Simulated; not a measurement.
`C=C(F)B(O)F` + `CS[SiH3]` → `OB(F)S[SiH3]` + `C=C(C)F`  (formal exchange of groups at a B–C bond)

Computed with an electronic-structure code on PBE0-D4/def2-TZVP structures; ΔE is electronic, products minus reactants. CBS: MP2 limit from def2 TZ/QZ plus the TZ coupled-cluster correction, frozen cores. One conformer a species, not always the lowest.

| species | CCSD(T)/CBS(def2) energy (Eh) |
| --- | --- |
| `C=C(F)B(O)F` | -377.56062 |
| `CS[SiH3]` | -728.52947 |
| `OB(F)S[SiH3]` | -889.18654 |
| `C=C(C)F` | -216.93493 |

Question: Work out ΔE.

Answer: ΔE = (-889.18654) + (-216.93493) − (-377.56062) − (-728.52947) = -0.03138 Eh = -82.4 kJ/mol.

Largest T1 diagnostic among the species: 0.013.

From PBE to PBE0 (25 % exact exchange), in def2-TZVPP and without D4, ΔE moves by −3.5 kJ/mol.

Wall-clock times of runs on species here: CCSD(T)/def2-TZVPP single point (4 runs), 16 s to 3.8 min each. They ran on 4 threads of various Arm Neoverse processors. Shared hosts; development build.
